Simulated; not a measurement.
Lr LXXXI, 23 electrons, occupied as [Ar] 3d5 (the NIST ground configuration).

All-electron calculation, Dirac Kohn-Sham, BLYP, spin-unpolarised, spherical densities, finite nucleus; open shells fill j = l - 1/2 first; Fermi nuclear charge, rms radius 5.95 fm (estimated from 0.836 A^(1/3) + 0.57 fm). Program: a radial shooting solver on a logarithmic mesh with Libxc functionals.

Energy parts (hartree):
part                       energy
total                 -30222.0740
kinetic                41720.3742
electron-nucleus      -74871.3716
Hartree                 3267.0943
exchange-correlation    -338.1709

Orbitals (lengths in bohr, moments of r in powers of bohr):
[
 {"orbital": "1s1/2", "occ.": "2", "eigenvalue (hartree)": "-5879.995", "<r>": "0.01143", "<r^2>": "0.0001870"},
 {"orbital": "2s1/2", "occ.": "2", "eigenvalue (hartree)": "-1341.785", "<r>": "0.04684", "<r^2>": "0.002674"},
 {"orbital": "2p1/2", "occ.": "2", "eigenvalue (hartree)": "-1310.768", "<r>": "0.03715", "<r^2>": "0.001781"},
 {"orbital": "2p3/2", "occ.": "4", "eigenvalue (hartree)": "-1057.278", "<r>": "0.04883", "<r^2>": "0.002906"},
 {"orbital": "3s1/2", "occ.": "2", "eigenvalue (hartree)": "-507.5546", "<r>": "0.1191", "<r^2>": "0.01638"},
 {"orbital": "3p1/2", "occ.": "2", "eigenvalue (hartree)": "-494.5233", "<r>": "0.1105", "<r^2>": "0.01437"},
 {"orbital": "3p3/2", "occ.": "4", "eigenvalue (hartree)": "-428.9190", "<r>": "0.1291", "<r^2>": "0.01937"},
 {"orbital": "3d3/2", "occ.": "4", "eigenvalue (hartree)": "-410.7495", "<r>": "0.1098", "<r^2>": "0.01402"},
 {"orbital": "3d5/2", "occ.": "1", "eigenvalue (hartree)": "-397.8917", "<r>": "0.1151", "<r^2>": "0.01529"},
 {"orbital": "4s1/2", "occ.": "0", "eigenvalue (hartree)": "-260.6208", "<r>": "0.2317", "<r^2>": "0.06085"},
 {"orbital": "4p1/2", "occ.": "0", "eigenvalue (hartree)": "-254.8637", "<r>": "0.2248", "<r^2>": "0.05781"},
 {"orbital": "4p3/2", "occ.": "0", "eigenvalue (hartree)": "-230.3840", "<r>": "0.2515", "<r^2>": "0.07201"}
]

The highest occupied level is 3d5/2 at -10827.2 eV. For comparison, the ionisation energy in NIST's Atomic Spectra Database is 10920 eV (theoretical). In exact Kohn-Sham theory the highest level is minus the ionisation energy, but local and semilocal functionals leave it too shallow, through self-interaction and a potential that decays too fast; potentials with the right tail come closer. The density falls to 0.001 e/bohr^3 at r = 0.43 bohr. The electron density at the nucleus is 1.557e+07 e/bohr^3.

Beside tabulated values, note that spin-unpolarised runs miss the spin-polarisation part of the exchange energy of open shells.

Run time: the calculation behind this took 0.07 s (wall time) on one thread (processor not recorded).
